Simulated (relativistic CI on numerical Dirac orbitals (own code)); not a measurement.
# Forbidden lines of Og LII

Computed by Dirac-Coulomb-Breit CI, separate exchange-only KLI orbitals for each configuration, a model potential for QED, unscaled Slater integrals (own radial code, finite nucleus).

CI space (outside the closed core [Kr] 4d10): 4f14 5s2 5p5, 4f14 5s2 5p4 5d, 4f14 5s 5p6, 4f14 5s2 5p4 5f, 4f14 5s 5p5 5d, 4f14 5s2 5p4 5g, 4f14 5s 5p5 5f, 4f14 5s2 5p3 5d 5f, 4f14 5s2 5p4 6s, 4f14 5s 5p5 5g, 4f13 5s2 5p6, 4f14 5s 5p4 5d2, 4f14 5p6 5d, 4f14 5s2 5p4 6p, 4f14 5s2 5p3 5f 6s, 4f14 5p6 5f, 4f14 5s2 5p4 6d, 4f14 5s 5p4 5d 6s, 4f14 5s2 5p3 5f 5g, 4f14 5s 5p5 6s, 4f13 5s2 5p5 5d, 4f14 5p6 6s, 4f14 5s 5p4 5d 5g, 4f14 5p5 5d2, 4f14 5p4 5d3, 4f14 5p4 5d2 5f, 4f14 5p4 5d2 5g, 4f14 5s2 5p3 5d 6s, 4f14 5s2 5p2 5d2 6s, 4f14 5s2 5p2 5d 5f 6s, 4f14 5s 5p3 5d2 6s, 4f14 5s2 5p2 5d 5g 6s, 4f14 5s 5p3 5d 5f 6s, 4f14 5s2 5p3 6s2, 4f14 5s2 5p2 5d 6s2, 4f14 5s2 5p2 5f 6s2, 4f14 5s 5p3 5d 6s2, 4f14 5s2 5p2 5g 6s2, 4f14 5s 5p3 5f 6s2. Double excitations out of closed p, d and f shells are left out; levels of such configurations are missing from the list, as are those of other unlisted configurations, and high levels can miss mixing partners. These lack a partner that the ground configuration has and come out too high: 4f14 5s2 5p4 6s, 4f13 5s2 5p6, 4f14 5s2 5p4 6p, 4f14 5s2 5p4 6d, 4f13 5s2 5p5 5d.

```tsv
λ vac (Å)	Lower	Upper	Type	A (s⁻¹)	log gf
13.243	4f14 5s2 5p5 2P°_3/2 [1]	4f13 5s2 5p6 2F°_5/2 [205]	E2	3.13e+08	-4.31
13.996	4f14 5s2 5p4 5d 2F_7/2 [5]	4f13 5s2 5p5 5d 2H_11/2 [370]	E2	1.65e+09	-3.23
16.007	4f14 5s2 5p4 5d 2F_7/2 [5]	4f14 5s 5p4 5d2 2H_11/2 [233]	E2	5.62e+09	-2.59
16.048	4f14 5s2 5p4 5d 2D_3/2 [6]	4f14 5s 5p4 5d2 2P_1/2 [242]	E2	7.49e+09	-3.24
16.072	4f14 5s2 5p4 5d 4D_5/2 [3]	4f14 5s 5p4 5d2 4G_9/2 [220]	E2	5.07e+09	-2.71
16.448	4f14 5s2 5p4 5d 2F_7/2 [5]	4f14 5s 5p4 5d2 4G_11/2 [207]	E2	1.56e+09	-3.12
16.467	4f14 5s2 5p4 5d 4D_3/2 [2]	4f14 5s 5p4 5d2 6D_7/2 [204]	E2	5.12e+08	-3.78
16.484	4f14 5s2 5p4 5d 4D_5/2 [3]	4f14 5s 5p4 5d2 6D_9/2 [206]	E2	8.32e+08	-3.47
16.568	4f14 5s2 5p4 5d 4P_1/2 [4]	4f14 5s 5p4 5d2 4P_5/2 [202]	E2	1.14e+09	-3.55
16.594	4f14 5s2 5p4 5d 4F_9/2 [8]	4f14 5s 5p4 5d2 6G_13/2 [255]	E2	1.78e+09	-2.99
17.163	4f14 5s2 5p4 5d 4D_5/2 [3]	4f14 5s 5p4 5d2 2D_3/2 [199]	E2	2.09e+09	-3.43
17.195	4f14 5s2 5p4 5d 2F_7/2 [5]	4f14 5s 5p4 5d2 2D_3/2 [199]	E2	2.60e+09	-3.34
17.253	4f14 5s2 5p4 5d 4F_9/2 [8]	4f14 5s 5p4 5d2 2H_11/2 [233]	E2	1.29e+09	-3.16
17.381	4f14 5s2 5p4 5d 4D_3/2 [2]	4f14 5s 5p4 5d2 4D_1/2 [192]	E2	4.61e+09	-3.38
17.384	4f14 5s2 5p4 5d 4D_5/2 [3]	4f14 5s 5p4 5d2 4F_3/2 [195]	E2	3.01e+09	-3.26
17.399	4f14 5s2 5p4 5d 2F_7/2 [5]	4f14 5s 5p4 5d2 2G_7/2 [197]	E2	3.40e+09	-2.91
17.420	4f14 5s2 5p4 5d 2D_3/2 [6]	4f14 5s 5p4 5d2 4P_1/2 [198]	E2	4.17e+09	-3.42
17.425	4f14 5s2 5p4 5d 2F_7/2 [5]	4f14 5s 5p4 5d2 2F_5/2 [194]	E2	2.48e+09	-3.17
17.563	4f14 5s2 5p4 5d 4D_3/2 [2]	4f14 5s 5p4 5d2 4P_5/2 [187]	E2	1.51e+09	-3.38
17.623	4f14 5s2 5p4 5d 2D_3/2 [6]	4f14 5s 5p4 5d2 4F_5/2 [196]	E2	5.10e+09	-2.85
17.741	4f14 5s2 5p4 5d 2F_7/2 [7]	4f14 5s 5p4 5d2 4G_11/2 [207]	E2	3.40e+09	-2.72
17.751	4f14 5s2 5p4 5d 4D_5/2 [3]	4f14 5s 5p4 5d2 4F_9/2 [182]	E2	2.06e+09	-3.01
17.751	4f14 5s2 5p4 5d 4F_9/2 [8]	4f14 5s 5p4 5d2 4H_13/2 [208]	E2	3.56e+09	-2.63
17.776	4f14 5s2 5p4 5d 2D_3/2 [6]	4f14 5s 5p4 5d2 4F_3/2 [191]	E2	1.19e+09	-3.65
17.777	4f14 5s2 5p4 5d 4D_3/2 [2]	4f14 5s 5p4 5d2 4F_7/2 [177]	E2	2.11e+09	-3.10
17.786	4f14 5s2 5p4 5d 2F_7/2 [5]	4f14 5s 5p4 5d2 4F_9/2 [182]	E2	3.59e+09	-2.77
17.817	4f14 5s2 5p4 5d 2F_7/2 [7]	4f14 5s 5p4 5d2 6D_9/2 [206]	E2	1.43e+09	-3.17
17.843	4f14 5s2 5p4 5d 4F_9/2 [8]	4f14 5s 5p4 5d2 6D_9/2 [206]	E2	4.93e+08	-3.63
17.867	4f14 5s2 5p4 5d 4D_5/2 [3]	4f14 5s 5p4 5d2 4F_7/2 [177]	E2	1.21e+09	-3.34
17.902	4f14 5s2 5p4 5d 2F_7/2 [5]	4f14 5s 5p4 5d2 4F_7/2 [177]	E2	4.88e+08	-3.73
17.913	4f14 5s2 5p4 5d 4F_9/2 [8]	4f14 5s 5p4 5d2 6D_7/2 [204]	E2	4.52e+08	-3.76
17.943	4f14 5s2 5p4 5d 4F_9/2 [8]	4f14 5s 5p4 5d2 6G_11/2 [201]	E2	1.69e+09	-3.01
17.957	4f14 5s2 5p4 5d 4D_3/2 [2]	4f14 5s 5p4 5d2 6D_1/2 [170]	E2	1.02e+09	-4.01
18.011	4f14 5s2 5p4 5d 4F_9/2 [8]	4f14 5s 5p4 5d2 6F_9/2 [200]	E2	6.14e+08	-3.52
24.239	4f14 5s2 5p4 5d 4D_5/2 [3]	4f14 5s2 5p3 5d 5f 2F_7/2 [73]	E2	1.49e+09	-2.98
24.266	4f14 5s2 5p4 5d 2F_7/2 [5]	4f14 5s2 5p3 5d 5f 2H_11/2 [75]	E2	2.29e+09	-2.62
24.278	4f14 5s2 5p4 5d 2D_3/2 [6]	4f14 5s2 5p3 5d 5f 2P_1/2 [82]	E2	1.74e+09	-3.51
24.286	4f14 5s2 5p4 5d 4D_5/2 [3]	4f14 5s2 5p3 5d 5f 2G_9/2 [72]	E2	1.99e+09	-2.75
24.316	4f14 5s2 5p4 5d 4D_3/2 [2]	4f14 5s2 5p3 5d 5f 2G_7/2 [65]	E2	1.45e+09	-2.99
24.376	4f14 5s2 5p4 5d 2D_3/2 [6]	4f14 5s2 5p3 5d 5f 2D_3/2 [81]	E2	1.49e+09	-3.28
32.358	4f14 5s2 5p4 5d 2F_7/2 [7]	4f14 5s2 5p4 5d 2F_5/2 [40]	M1	2.56e+08	-3.62
32.447	4f14 5s2 5p4 5d 4F_9/2 [8]	4f14 5s2 5p4 5d 2G_9/2 [39]	M1	1.61e+08	-3.59
32.600	4f14 5s2 5p5 2P°_3/2 [1]	4f14 5s2 5p5 2P°_1/2 [13]	M1	3.99e+08	-3.90
32.647	4f14 5s2 5p4 5d 2F_7/2 [5]	4f14 5s2 5p4 5d 2G_7/2 [30]	E2	1.44e+08	-3.74
32.647	4f14 5s2 5p4 5d 2F_7/2 [5]	4f14 5s2 5p4 5d 2G_7/2 [30]	M1	1.68e+08	-3.67
```

Terms are leading LS components. Brackets give the number of a level in order of energy, since labels repeat. The list gives strong lines, with weight on those to low levels, among the lowest 400 of 8546 levels, so that lines to higher ones, which can be the strongest, are missing. Levels whose partners in the same complex of configurations lie outside the list can be far off, and so can their lines. Rates are taken at the computed energies, electric ones in the length gauge.

At this charge energies of transitions that change n are usually good to better than 1 %, and those within a shell (Δn = 0) to a few per cent.

LS names give the leading component of a level, which can be under half, so a name can repeat, a term be missing and a line seem to break the LS rules.

Timing: the run behind this needed 12 s (wall time) on one thread of Arm Neoverse V1. The host was shared, so the time is rough.
